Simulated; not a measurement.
```yaml
crystal:
  periodic: [false, false, false]
  atoms:
    - {symbol: Mo, position_ang: [0.088164, 0.072705, -0.615081]}
    - {symbol: C, position_ang: [-1.137054, 0.370371, 1.332381]}
    - {symbol: C, position_ang: [-0.300044, 0.912010, 2.380444]}
    - {symbol: C, position_ang: [0.514876, -0.119629, 2.892690]}
    - {symbol: C, position_ang: [0.232156, -1.310440, 2.191658]}
    - {symbol: C, position_ang: [-0.798924, -1.043335, 1.211858]}
    - {symbol: H, position_ang: [-2.100440, 0.815373, 1.042362]}
    - {symbol: H, position_ang: [-0.295291, 1.963270, 2.699647]}
    - {symbol: H, position_ang: [1.272044, -0.004987, 3.681323]}
    - {symbol: H, position_ang: [0.721387, -2.283097, 2.338557]}
    - {symbol: H, position_ang: [-1.472245, -1.820828, 0.821416]}
    - {symbol: C, position_ang: [-2.130890, -0.375449, -1.689442]}
    - {symbol: C, position_ang: [-1.160750, -1.289066, -2.195048]}
    - {symbol: C, position_ang: [-0.119120, -0.521656, -2.820711]}
    - {symbol: C, position_ang: [-0.462893, 0.872821, -2.693305]}
    - {symbol: C, position_ang: [-1.713922, 0.953873, -1.990520]}
    - {symbol: H, position_ang: [-3.026452, -0.649371, -1.117193]}
    - {symbol: H, position_ang: [-1.195824, -2.382305, -2.115284]}
    - {symbol: H, position_ang: [0.756399, -0.926700, -3.343393]}
    - {symbol: H, position_ang: [0.104170, 1.718479, -3.102096]}
    - {symbol: H, position_ang: [-2.246108, 1.875899, -1.727088]}
    - {symbol: N, position_ang: [1.711728, 0.413716, -0.085631]}
    - {symbol: C, position_ang: [2.938780, 0.644046, 0.573479]}
    - {symbol: H, position_ang: [2.775059, 0.520054, 1.672685]}
    - {symbol: H, position_ang: [3.723642, -0.080259, 0.259116]}
    - {symbol: H, position_ang: [3.321541, 1.674494, 0.397195]}
basis:
  gaussian: {orbitals: def2-TZVP, initial_orbitals: start.molden}
magnetization: {spin_polarized: true, initial_magnetization: 2}
hamiltonian: {xc: pbe0, dispersion: d4}
scf: {omitted_lower_state_checks: [starts]}
output: {orbitals: {seedname: orbitals}}
```

The file start.molden holds the orbitals of an earlier run on this structure, at another level or in another basis.

```sh
$ dft run in.yaml --threads 6 --pin off --events-out ev --progress --plain --max-ram 7833MiB
```

Does this run fit into the memory that it is given?

No. It has 490 basis functions, and the program plans for 7.70 GiB where 7.64 GiB are given.

Cost: the PBE0-D4/def2-TZVP single point behind this (26 atoms in its input) lasted 9.5 s of wall time on 6 threads of Arm Neoverse V2. The host was shared with other jobs. The program was a development build.
